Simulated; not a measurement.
Reactions of `C[Se][SiH2][Se]C`.

Computed with an electronic-structure code on PBE0-D4/def2-TZVP structures; ΔE is electronic, products minus reactants. CCSD(T)/CBS is the MP2 limit (def2-TZVPP, def2-QZVPP) plus CCSD(T) − MP2 in def2-TZVPP, frozen cores. This one scheme is used for every species. Functionals use def2-TZVPP. For Ga, Se outer-core shells are correlated without core-valence functions, which leaves a few kJ/mol of doubt a bond. Scalar relativity is left out up to krypton. Each species was taken in one conformer, which may not be the lowest.

| reaction | MP2/CBS(def2) (eV) | r2SCAN-D4 (eV) | CCSD(T)/CBS(def2) (eV) |
| --- | --- | --- | --- |
| `C[Se][SiH2][Se]C` + `CC=S` → `C[Se]CC=S` + `C[Se][SiH3]` | 0.99 | 0.98 | 1.00 |
| `C[Se][SiH2][Se]C` + `BF` → `C[Se]BF` + `C[Se][SiH3]` | -0.02 | -0.18 | -0.08 |
| `C[Se][SiH2][Se]C` + `[F][GaH2]` → `C[Se][GaH][F]` + `C[Se][SiH3]` | -0.39 | -0.46 | -0.44 |
| `C[Se][SiH2][Se]C` + `C[O][Ga]([F])[F]` → `CO[SiH2][Se]C` + `C[Se][Ga]([F])[F]` | -0.89 | -0.96 | -0.93 |
| `C[Se][SiH2][Se]C` + `CO[SiH](O)F` → `C[Se][SiH](O)F` + `CO[SiH2][Se]C` | 0.27 | 0.24 | 0.26 |
| `C[Se][SiH2][Se]C` + `[Cl][AlH][Cl]` → `C[Se][Al]([Cl])[Cl]` + `C[Se][SiH3]` | -0.48 | -0.51 | -0.49 |

Largest T1 diagnostic: 0.016, for `CC=S`.

Wall times of runs on species here: CCSD(T)/def2-TZVPP single point (15 runs), 0.8 s to 5.9 min each. They ran on 2 to 4 threads of various AMD EPYC and Arm Neoverse processors (where recorded), plus one NVIDIA H100 GPU for 2 of the runs. Some shared hosts and GPUs; development build.
